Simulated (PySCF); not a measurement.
PySCF input:

```python
from pyscf import gto, scf, dft

mol = gto.M(
    atom='''
    C    -1.34796582    0.03981920   -0.06100352
    F    -1.91407761   -0.32410772    1.07668877
    F    -1.82888146   -0.69571646   -1.04841252
    I     0.78819673    0.16866986    0.00210443
    ''',
    basis='def2-tzvpd',
    ecp='def2-tzvp',
    charge=0,
    spin=1,
    verbose=4,
)

mf = scf.UHF(mol).density_fit(auxbasis='def2-universal-jkfit')
mf.conv_tol = 1e-9
mf.max_cycle = 100
mf.max_memory = 1500
mf.kernel()
if not mf.converged:
    mf = mf.newton()
    mf.kernel(mf.make_rdm1())
for _ in range(2):
    mo, _, stable, _ = mf.stability(return_status=True)
    if stable:
        break
    mf.kernel(mf.make_rdm1(mo, mf.mo_occ))
mf.analyze()
```

### Question
What final total energy does it print?

### Answer
-533.44507 Eh (HF/def2-TZVPD).

It need not be the lowest isomer of its formula.
